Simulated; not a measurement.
CH₆AlBO (`BO[CH2][AlH2]`), 10 atoms. The species carries charge 0 and has multiplicity 1. All runs use 2 threads of an Intel Xeon Platinum 8259CL on a shared host. Correlated methods freeze the cores.

(1) How many basis functions does each run have, and how long does it take? RKS PBE0-D4/def2-SVP energy; RKS PBE0-D4/def2-TZVP relaxation (9 steps); RKS BHLYP-D4/def2-TZVPP energy; RKS SPW92 (LDA)/def2-TZVPP energy; RHF-MP2/def2-QZVPP energy; RKS PBE0-D4/def2-QZVPP energy; RHF-CCSD(T)/def2-SVP energy; RKS ωB97M-V/def2-TZVPP energy and forces; direct RPA on PBE orbitals/def2-TZVPP energy; RKS revPBE-D4/def2-TZVPP energy; RHF-CCSD(T)/def2-TZVPP energy; RKS ωB97M-V/def2-QZVPP energy. (An estimate is asked.)

## Answers

(1) Computed: Other jobs shared the machine, so times are rough.

```csv
level,job,functions,wall time,peak host memory (GiB)
RKS PBE0-D4/def2-SVP,energy,90,1.4 s,0.18
RKS SPW92 (LDA)/def2-TZVPP,energy,219,1.8 s,0.25
RKS revPBE-D4/def2-TZVPP,energy,219,2.7 s,0.25
RHF-CCSD(T)/def2-SVP,energy,90,3.5 s,0.32
direct RPA on PBE orbitals/def2-TZVPP,energy,219,6 s,0.46
RKS BHLYP-D4/def2-TZVPP,energy,219,7 s,0.43
RKS PBE0-D4/def2-QZVPP,energy,421,10 s,1.1
RKS ωB97M-V/def2-TZVPP,energy and forces,219,15 s,0.65
RKS ωB97M-V/def2-QZVPP,energy,421,20 s,1.4
RHF-MP2/def2-QZVPP,energy,421,24 s,2.1
RKS PBE0-D4/def2-TZVP,relaxation (9 steps),166,45 s,0.36
RHF-CCSD(T)/def2-TZVPP,energy,219,76 s,3.3
```
